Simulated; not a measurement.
Relaxation of C2H8Cl2Si2 (intended: SMILES C[C@@H]([SiH3])[SiH](Cl)Cl; torsions set: Si3-C2-Si4-Cl5 = 0 deg, H7-C1-C2-Si3 = 180 deg, Si4-C2-Si3-H11 = 60 deg). Method: PBE-D3(BJ)/def2-TZVP, restricted.

Input:
```yaml
crystal:
  periodic: [false, false, false]
  atoms:
    - { symbol: C, position_ang: [0.031, 0.9563, -1.3143] }
    - { symbol: C, position_ang: [0.2714, -0.226, -0.3777] }
    - { symbol: Si, position_ang: [1.2354, 0.3149, 1.1365] }
    - { symbol: Si, position_ang: [-1.3499, -1.0048, 0.1623] }
    - { symbol: Cl, position_ang: [-1.4831, -0.9819, 2.2522] }
    - { symbol: Cl, position_ang: [-1.4856, -2.9819, -0.5204] }
    - { symbol: H, position_ang: [-0.5402, 0.6408, -2.2138] }
    - { symbol: H, position_ang: [1.0003, 1.3913, -1.6382] }
    - { symbol: H, position_ang: [-0.5411, 1.7492, -0.787] }
    - { symbol: H, position_ang: [0.8667, -0.9971, -0.9103] }
    - { symbol: H, position_ang: [1.509, -0.8546, 1.9845] }
    - { symbol: H, position_ang: [2.5074, 0.9247, 0.721] }
    - { symbol: H, position_ang: [0.446, 1.295, 1.8971] }
    - { symbol: H, position_ang: [-2.4673, -0.2259, -0.392] }
basis:
  gaussian: { orbitals: def2-TZVP }
hamiltonian:
  xc: pbe
  dispersion: d3bj
magnetization:
  spin_polarized: false
relax:
  f_tol: 0.004
  max_steps: 150
  escape_saddle: false
```

Output:

```
[...]
relax step  15: F+E_penalty+E_count = -42988.99975388 eV  Δ(F+E_penalty+E_count) = -1.396e-2 eV  max|allowed force component| = 1.371e-1 eV/Å  Δτ_max = 0.2000 Å  (30 SCF iters, accepted)
these checks for a lower state are left out or cut short: starts, cluster_reference, orbital_swaps, neighbouring_geometries, increment
integrals: 0.28 GiB planned
1728 factors; their error is unknown
mean field: 1.54 GiB planned
mean field -42988.55059710 eV, -1579.8000957572 hartree, gradient 1.2e-5 eV, S^2 0.000000; 0 other end points of the search recorded, 0 dependent functions left out
the calculation of the forces begins
reference -42988.55064889 eV, -1579.8000976604 hartree; 41, 41 occupied and 217, 217 virtual orbitals, 1728 factors
relax step  16: F+E_penalty+E_count = -42989.00439052 eV  Δ(F+E_penalty+E_count) = -4.637e-3 eV  max|allowed force component| = 1.477e-1 eV/Å  Δτ_max = 0.1099 Å  (30 SCF iters, accepted)
these checks for a lower state are left out or cut short: starts, cluster_reference, orbital_swaps, neighbouring_geometries, increment
integrals: 0.28 GiB planned
1728 factors; their error is unknown
mean field: 1.53 GiB planned
mean field evaluation 128: about -42988.5558 eV, gradient 3.7e-1 eV
mean field -42988.55605052 eV, -1579.8002961668 hartree, gradient 1.2e-5 eV, S^2 0.000000; 0 other end points of the search recorded, 0 dependent functions left out
the calculation of the forces begins
reference -42988.55610222 eV, -1579.8002980665 hartree; 41, 41 occupied and 217, 217 virtual orbitals, 1728 factors
relax step  17: F+E_penalty+E_count = -42989.00963273 eV  Δ(F+E_penalty+E_count) = -5.242e-3 eV  max|allowed force component| = 9.336e-2 eV/Å  Δτ_max = 0.1096 Å  (31 SCF iters, accepted)
these checks for a lower state are left out or cut short: starts, cluster_reference, orbital_swaps, neighbouring_geometries, increment
integrals: 0.28 GiB planned
1728 factors; their error is unknown
mean field: 1.53 GiB planned
mean field -42988.55653557 eV, -1579.8003139921 hartree, gradient 1.2e-5 eV, S^2 0.000000; 0 other end points of the search recorded, 0 dependent functions left out
the calculation of the forces begins
reference -42988.55658720 eV, -1579.8003158892 hartree; 41, 41 occupied and 217, 217 virtual orbitals, 1728 factors
relax step  18: F+E_penalty+E_count = -42989.01102630 eV  Δ(F+E_penalty+E_count) = -1.394e-3 eV  max|allowed force component| = 5.079e-2 eV/Å  Δτ_max = 0.0331 Å  (32 SCF iters, accepted)
these checks for a lower state are left out or cut short: starts, cluster_reference, orbital_swaps, neighbouring_geometries, increment
integrals: 0.28 GiB planned
1728 factors; their error is unknown
mean field: 1.53 GiB planned
mean field -42988.55717433 eV, -1579.8003374661 hartree, gradient 1.2e-5 eV, S^2 0.000000; 0 other end points of the search recorded, 0 dependent functions left out
the calculation of the forces begins
reference -42988.55722597 eV, -1579.8003393638 hartree; 41, 41 occupied and 217, 217 virtual orbitals, 1728 factors
relax step  19: F+E_penalty+E_count = -42989.01139239 eV  Δ(F+E_penalty+E_count) = -3.661e-4 eV  max|allowed force component| = 9.347e-2 eV/Å  Δτ_max = 0.0224 Å  (32 SCF iters, accepted)
these checks for a lower state are left out or cut short: starts, cluster_reference, orbital_swaps, neighbouring_geometries, increment
integrals: 0.28 GiB planned
1728 factors; their error is unknown
mean field: 1.53 GiB planned
mean field -42988.55757874 eV, -1579.8003523277 hartree, gradient 1.2e-5 eV, S^2 0.000000; 0 other end points of the search recorded, 0 dependent functions left out
the calculation of the forces begins
reference -42988.55763036 eV, -1579.8003542248 hartree; 41, 41 occupied and 217, 217 virtual orbitals, 1728 factors
relax step  20: F+E_penalty+E_count = -42989.01197048 eV  Δ(F+E_penalty+E_count) = -5.781e-4 eV  max|allowed force component| = 8.196e-3 eV/Å  Δτ_max = 0.0110 Å  (33 SCF iters, accepted)
these checks for a lower state are left out or cut short: starts, cluster_reference, orbital_swaps, neighbouring_geometries, increment
integrals: 0.28 GiB planned
1728 factors; their error is unknown
mean field: 1.53 GiB planned
mean field evaluation 160: about -42988.5577 eV, gradient 1.2e-5 eV
mean field -42988.55770802 eV, -1579.8003570786 hartree, gradient 1.2e-5 eV, S^2 0.000000; 0 other end points of the search recorded, 0 dependent functions left out
the calculation of the forces begins
reference -42988.55775964 eV, -1579.8003589757 hartree; 41, 41 occupied and 217, 217 virtual orbitals, 1728 factors
relax step  21: F+E_penalty+E_count = -42989.01201828 eV  Δ(F+E_penalty+E_count) = -4.779e-5 eV  max|allowed force component| = 3.007e-3 eV/Å  Δτ_max = 0.0084 Å  (33 SCF iters, accepted)
these checks for a lower state are left out or cut short: starts, cluster_reference, orbital_swaps, neighbouring_geometries, increment
integrals: 0.28 GiB planned
1728 factors; their error is unknown
mean field: 1.53 GiB planned
mean field -42988.55782583 eV, -1579.8003614081 hartree, gradient 1.2e-5 eV, S^2 0.000000; 0 other end points of the search recorded, 0 dependent functions left out
the calculation of the forces begins
reference -42988.55787745 eV, -1579.8003633053 hartree; 41, 41 occupied and 217, 217 virtual orbitals, 1728 factors
relax step  22: F+E_penalty+E_count = -42989.01206317 eV  Δ(F+E_penalty+E_count) = -4.489e-5 eV  max|allowed force component| = 8.203e-3 eV/Å  Δτ_max = 0.0188 Å  (32 SCF iters, accepted)
these checks for a lower state are left out or cut short: starts, cluster_reference, orbital_swaps, neighbouring_geometries, increment
integrals: 0.28 GiB planned
1728 factors; their error is unknown
mean field: 1.53 GiB planned
mean field -42988.55790527 eV, -1579.8003643274 hartree, gradient 1.2e-5 eV, S^2 0.000000; 0 other end points of the search recorded, 0 dependent functions left out
the calculation of the forces begins
reference -42988.55795689 eV, -1579.8003662247 hartree; 41, 41 occupied and 217, 217 virtual orbitals, 1728 factors
relax step  23: F+E_penalty+E_count = -42989.01207473 eV  Δ(F+E_penalty+E_count) = -1.155e-5 eV  max|allowed force component| = 6.808e-3 eV/Å  Δτ_max = 0.0093 Å  (33 SCF iters, accepted)
these checks for a lower state are left out or cut short: starts, cluster_reference, orbital_swaps, neighbouring_geometries, increment
integrals: 0.28 GiB planned
1728 factors; their error is unknown
mean field: 1.53 GiB planned
mean field -42988.55791300 eV, -1579.8003646115 hartree, gradient 1.2e-5 eV, S^2 0.000000; 0 other end points of the search recorded, 0 dependent functions left out
the calculation of the forces begins
reference -42988.55796463 eV, -1579.8003665089 hartree; 41, 41 occupied and 217, 217 virtual orbitals, 1728 factors
relax step  24: F+E_penalty+E_count = -42989.01208711 eV  Δ(F+E_penalty+E_count) = -1.238e-5 eV  max|allowed force component| = 2.685e-3 eV/Å  Δτ_max = 0.0056 Å  (33 SCF iters, accepted)
integrals: 0.28 GiB planned
1728 factors; their error is unknown
mean field: 1.53 GiB planned
mean field evaluation 192: about -42988.5948 eV, gradient 1.9e-1 eV
mean field -42988.55791299 eV, -1579.8003646114 hartree, gradient 1.3e-5 eV, S^2 0.000000; 1 other end points of the search recorded, 0 dependent functions left out
the calculation of the forces begins
reference -42988.55796463 eV, -1579.8003665088 hartree; 41, 41 occupied and 217, 217 virtual orbitals, 1728 factors
Total energy: -42989.01213874 eV, -1579.8170570997 hartree
Atom 0 at     0.152543     0.665286    -1.452089 Å, force     0.000316     0.001106    -0.001261 eV/Å
Atom 1 at     0.298925    -0.282996    -0.240658 Å, force    -0.001370    -0.001153     0.000379 eV/Å
Atom 2 at     1.164744     0.580271     1.212129 Å, force     0.002210     0.001358     0.002685 eV/Å
Atom 3 at    -1.365579    -0.951509     0.269384 Å, force    -0.001383    -0.001307    -0.001527 eV/Å
Atom 4 at    -1.180052    -2.207453     1.897399 Å, force     0.000210     0.000799    -0.000185 eV/Å
Atom 5 at    -2.220974    -2.012830    -1.286982 Å, force     0.001679     0.000830     0.001245 eV/Å
Atom 6 at    -0.303671     0.154352    -2.312444 Å, force    -0.000251     0.000064    -0.000149 eV/Å
Atom 7 at     1.131589     1.052655    -1.769756 Å, force    -0.000671    -0.000291     0.000105 eV/Å
Atom 8 at    -0.478754     1.533964    -1.209507 Å, force     0.000451    -0.000096     0.000830 eV/Å
Atom 9 at     0.921296    -1.155141    -0.508468 Å, force     0.000055     0.000275     0.000169 eV/Å
Atom 10 at     1.609347    -0.398964     2.246616 Å, force    -0.001462     0.001529    -0.001543 eV/Å
Atom 11 at     2.354217     1.318546     0.681527 Å, force    -0.001629    -0.001228     0.000410 eV/Å
Atom 12 at     0.234726     1.572439     1.838441 Å, force     0.001487    -0.001660    -0.001371 eV/Å
Atom 13 at    -2.318357     0.131379     0.634307 Å, force     0.000357    -0.000226     0.000214 eV/Å
Dipole moment:     0.224563     0.256473    -0.170092 e Å
```

Vibrations at the relaxed geometry, end of the output:

```
Atom 6 at    -0.303671     0.154352    -2.312444 Å, force    -0.000194    -0.000067    -0.000126 eV/Å
Atom 7 at     1.131589     1.052655    -1.769756 Å, force    -0.000654    -0.000289     0.000110 eV/Å
Atom 8 at    -0.478754     1.533964    -1.209507 Å, force     0.000479    -0.000152     0.000895 eV/Å
Atom 9 at     0.921296    -1.155141    -0.508468 Å, force     0.000105     0.000212     0.000372 eV/Å
Atom 10 at     1.609347    -0.398964     2.246615 Å, force    -0.001447     0.001600    -0.001483 eV/Å
Atom 11 at     2.354217     1.318546     0.681527 Å, force    -0.001622    -0.001230     0.000427 eV/Å
Atom 12 at     0.234726     1.572439     1.838441 Å, force     0.001452    -0.001747    -0.001318 eV/Å
Atom 13 at    -2.318357     0.131379     0.634307 Å, force     0.000406    -0.000181     0.000189 eV/Å
Dipole moment:     0.224566     0.256469    -0.170090 e Å
Vibrations: 36.54 79.89 122.00 154.57 167.08 190.34 208.67 250.91 293.83 479.04 548.79 556.42 608.77 666.64 757.17 763.12 777.11 890.81 910.54 914.70 947.14 984.86 1003.46 1088.25 1215.03 1361.35 1446.11 1451.62 2154.91 2161.79 2188.37 2195.89 2963.71 2972.38 3030.61 3036.09 cm⁻¹, zero-point energy 2.453553 eV
```

Outcome: the intended bonds are there; minimum. Another start of this set ends 0.30 kcal/mol lower at this level (same bonds; that end against this one: another conformation, C–C–Si–Cl torsions 54/66° against 60/180°; C1). Bonds are judged by distance (1.2 times the sum of covalent radii, 1.32 for bridging hydrogen, 1.5 where pieces are held stiffly; atoms across a flat four-ring of two O, N, S or halogen bridges, and doubly bridged s-block atoms, are not joined).
